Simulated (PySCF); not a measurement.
# How a change of structure moves an absorption spectrum

Theory: PySCF 2.14.0, density-fitted response routines, TDDFT CAM-B3LYP/def2-SVPD, vertical, gas phase, core orbitals frozen in the response. Geometries: GFN2-xTB; one conformer of each isolated species. Triplets are in the Tamm–Dancoff approximation. 'Strongest' means the level of largest summed f among the lowest 8 singlets; it needn't be the same kind of state in each.

Parent: `C=C[C@H](F)C#CC`, with lowest singlet excitation energy 6.08 eV, oscillator strength of the strongest level 0.26, HOMO energy -8.87 eV, HOMO–LUMO gap 9.64 eV, S1–T1 gap 1.67 eV. Its spectrum: 204 nm (f 0.009); 190 nm (f 0.018); 185 nm (f 0.073); 172 nm (f 0.009); 168 nm (f 0.154).

Shifts from the parent:

```
                    change                SMILES  Δ S1 (eV)  Δ f (strongest)  Δ HOMO (eV)  Δ gap (eV)  Δ S1−T1 (eV)
      H on C replaced by F        C=CC(F)(F)C#CC      +0.17            +0.07        -0.33       +0.07         +0.17
H on C replaced by ethynyl  C#C[C@@](F)(C#CC)C=C      -0.16            -0.22        -0.09       +0.09         -0.26
```

(1) Predict the same shifts for this change: H on C replaced by CH3 (`C=C[C@](C)(F)C#CC`).

Answers

(1) Δ lowest singlet excitation energy +0.18 eV, Δ oscillator strength of the strongest level -0.01, Δ HOMO energy +0.04 eV, Δ HOMO–LUMO gap +0.31 eV, Δ S1–T1 gap +0.07 eV. Spectrum: 198 nm (f 0.001); 185 nm (f 0.003); 179 nm (f 0.025); 175 nm (f 0.010); 169 nm (f 0.019). S1 falls most with H on C replaced by ethynyl (-0.16 eV), and it rises most with H on C replaced by CH3 (+0.18 eV). S1 is simply the lowest singlet of each species and needn't be the same kind of state throughout.

Cost: 4 timed runs behind this (TDDFT CAM-B3LYP/def2-SVPD; inputs of 14 to 17 atoms) took 43 to 74 s of wall time each, on one thread of Arm Neoverse V2. The hosts were shared with other jobs, which can slow a run.
